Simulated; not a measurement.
Cost against result

Saddle point of CH7ClOSi, singlet (CH₅ClOSi ([CH3][O][SiH2][Cl]) + H₂ → CH₆OSi ([CH3][O][SiH3]) + HCl; bonds formed: Si1–H8, Cl2–H7; bonds broken: Si1–Cl2, H7–H8), PBE0-D4/def2-TZVP structure:

```
11
angstrom
Si 0.8515 -0.4099 -0.3266
Cl 2.3908 -1.8221 1.0343
O -0.5508 0.1949 -0.9382
C -1.3588 1.1313 -0.2643
H 1.3145 -1.2135 -1.4591
H 1.5254 0.7262 0.3238
H 0.6944 -1.5470 1.0669
H -0.1133 -1.2138 0.8369
H -0.7577 1.9054 0.2280
H -1.9814 0.6392 0.4916
H -2.0146 1.6092 -0.9932
```

Barriers are electronic and count from the start structure reached by relaxing down the imaginary mode.

Computed with an electronic-structure code (basis: as named in each row); correlated methods freeze the cores. B3LYP uses VWN-RPA correlation. Extrapolation: Hartree–Fock as exp(−7.88 √X), correlation as X^−2.97.

Times are rough, for one single point on 4 threads of a shared host (AMD EPYC 7R43).

The estimate by CCSD(T) at an estimated basis limit (MP2 extrapolated from triple and quadruple zeta, plus CCSD(T) − MP2 in triple zeta) is 221.3 kJ/mol.

```
      method       basis  time (s)  barrier (kJ/mol)  method less estimate
          HF      STO-3G   under 1             417.6                 196.2
      PBE-D4      STO-3G   under 1             277.7                  56.3
       SPW92    def2-SVP   under 1             155.7                 -65.6
    B3LYP-D4       6-31G         1             223.4                   2.1
      PBE-D4    def2-SVP         1             184.9                 -36.5
     PBE0-D4    def2-SVP         2             200.7                 -20.6
       SPW92  def2-TZVPP         2             151.3                 -70.0
      PBE-D4  def2-TZVPP         2             183.7                 -37.7
     BLYP-D4  def2-TZVPP         3             203.5                 -17.9
    B3LYP-D4  def2-TZVPP         3             213.7                  -7.7
    BHLYP-D4  def2-TZVPP         3             231.4                  10.1
     PBE0-D4  def2-TZVPP         4             199.2                 -22.1
CAM-B3LYP-D4  def2-TZVPP         4             218.6                  -2.7
   r2SCAN-D4  def2-TZVPP         5             199.6                 -21.7
     wB97M-V    def2-SVP         5             215.5                  -5.8
     CCSD(T)    def2-SVP         5             243.5                  22.2
  r2SCAN0-D4  def2-TZVPP         6             209.1                 -12.2
  RPA on PBE  def2-TZVPP         6             227.0                   5.7
      B2PLYP  def2-TZVPP         6             220.9                  -0.4
    PBE-QIDH  def2-TZVPP         7             215.1                  -6.2
     wB97X-V  def2-TZVPP         8             220.7                  -0.7
      B97M-V  def2-TZVPP         9             213.4                  -8.0
     wB97M-V  def2-TZVPP        10             216.7                  -4.6
         MP2  def2-QZVPP        29             223.0                   1.6
     CCSD(T)  def2-TZVPP       130             226.0                   4.7
```

All methods are single points on the PBE0-D4 structures.

The T1 diagnostic stays at or below 0.013.

Labels in which every atom is bracketed show which atoms are joined, not bond orders.
